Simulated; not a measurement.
All-electron atom: Cf+ in [Rn] 5f10 7s1.

Calculated with a radial shooting solver on a logarithmic mesh with Libxc functionals: scalar-relativistic Kohn-Sham, r2SCAN, spin-polarised, spherical densities, finite nucleus; open shells are filled with parallel spins first (spin-orbit coupling, left out, can overturn this in heavy ions); meta-GGA in the generalised Kohn-Sham scheme; Fermi nuclear charge, rms radius 5.84 fm (estimated from 0.836 A^(1/3) + 0.57 fm).

Energy parts (eV):
| part | energy |
|---|---|
| total | -895709.85 |
| kinetic | 1082819.62 |
| electron-nucleus | -2293972.37 |
| Hartree | 329866.45 |
| exchange-correlation | -14423.54 |

Orbitals (lengths in bohr, moments of r in powers of bohr; <r^-3> diverges for s and p1/2):
| orbital | occ. | eigenvalue (eV) | <r^-3> |
|---|---|---|---|
| 1s up | 1 | -135638.7 | - |
| 1s down | 1 | -135638.7 | - |
| 2s up | 1 | -26039.54 | - |
| 2s down | 1 | -26039.54 | - |
| 2p up | 3 | -21122.28 | 62490 |
| 2p down | 3 | -21122.27 | 62490 |
| 3s up | 1 | -6726.681 | - |
| 3s down | 1 | -6725.939 | - |
| 3p up | 3 | -5377.550 | 15570 |
| 3p down | 3 | -5376.763 | 15570 |
| 3d up | 5 | -4314.942 | 1622 |
| 3d down | 5 | -4314.340 | 1622 |
| 4s up | 1 | -1788.650 | - |
| 4s down | 1 | -1788.305 | - |
| 4p up | 3 | -1347.744 | 4238 |
| 4p down | 3 | -1347.533 | 4235 |
| 4d up | 5 | -941.0380 | 407.8 |
| 4d down | 5 | -940.7662 | 407.6 |
| 4f up | 7 | -525.3064 | 93.27 |
| 4f down | 7 | -524.7009 | 93.23 |
| 5s up | 1 | -413.7797 | - |
| 5s down | 1 | -411.7659 | - |
| 5p up | 3 | -274.5949 | 1054 |
| 5p down | 3 | -271.7966 | 1064 |
| 5d up | 5 | -136.9097 | 85.20 |
| 5d down | 5 | -133.5547 | 85.99 |
| 6s up | 1 | -65.0982 | - |
| 6s down | 1 | -62.5148 | - |
| 6p up | 3 | -32.3024 | 160.9 |
| 6p down | 3 | -30.6003 | 154.0 |
| 5f up | 7 | -11.9012 | 9.807 |
| 7s up | 1 | -9.8492 | - |
| 5f down | 3 | -8.7987 | 9.501 |
| 7s down | 0 | -7.9358 | - |

The highest occupied level is 5f down at -8.799 eV. Summed over all electrons, <r^2> = 68.95 bohr^2, which gives a Langevin (diamagnetic) susceptibility term of -54.6 x 10^-6 cm^3/mol. Spin moment in Bohr magnetons: 5. The electron density at the nucleus is 1.149e+07 e/bohr^3 (large components only). The spin density at the nucleus is 271.7 e/bohr^3 (1s 1.3, 2s -1.0, 3s -26.3, 4s 34.4, 5s -100.4, 6s 90.5, 7s 273.3). For comparison, the ionisation energy in NIST's Atomic Spectra Database is 12.0 eV (semi-empirical). In exact Kohn-Sham theory the highest level is minus the ionisation energy, but local and semilocal functionals leave it too shallow, through self-interaction and a potential that decays too fast; potentials with the right tail come closer.

The calculation behind this took 0.24 s of wall time on one thread (processor not recorded).
